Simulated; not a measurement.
All-electron atom: the phosphorus ion P2+ in [Ne] 3s2 4p1 (not the ground configuration).

Method: scalar-relativistic Kohn-Sham, B86b exchange with PBE correlation, spin-polarised, spherical densities, finite nucleus; open shells are filled with parallel spins first; Fermi nuclear charge, rms radius 3.1889 fm; computed with a radial shooting solver on a logarithmic mesh with Libxc functionals.

Energy parts (eV):
total: -9261.992
kinetic: 9292.932
electron-nucleus: -21715.042
Hartree: 3767.503
exchange-correlation: -607.385

Orbitals (lengths in bohr, moments of r in powers of bohr):
\begin{tabular}{lrrr}
orbital & occ. & eigenvalue (eV) & <r> \\ \hline
1s up & 1 & -2117.448 & 0.1036 \\
1s down & 1 & -2117.412 & 0.1036 \\
2s up & 1 & -205.2621 & 0.5185 \\
2s down & 1 & -205.2177 & 0.5185 \\
2p up & 3 & -155.8698 & 0.4833 \\
2p down & 3 & -155.8135 & 0.4832 \\
3s up & 1 & -39.0936 & 1.678 \\
3s down & 1 & -38.9337 & 1.683 \\
3p up & 0 & -28.8945 & 1.866 \\
3p down & 0 & -28.7727 & 1.870 \\
3d up & 0 & -15.7519 & 2.423 \\
3d down & 0 & -15.5865 & 2.351 \\
4s up & 0 & -13.8383 & 4.101 \\
4p up & 1 & -11.2638 & 4.537 \\
4f up & 0 & -6.0954 & 5.578 \\
\end{tabular}

The highest occupied level is 4p up at -11.264 eV. The configuration is held as typed, so some empty levels lie below it. The electron density at the nucleus is 2402 e/bohr^3 (large components only). The spin density at the nucleus is 0.03473 e/bohr^3 (1s -0.02221, 2s 0.00200, 3s 0.05494). Summed over all electrons, <r^2> = 31.91 bohr^2, which gives a Langevin (diamagnetic) susceptibility term of -25.3 x 10^-6 cm^3/mol.

Time and hardware: the run behind this took 0.19 s (wall time) on one thread (processor not recorded).
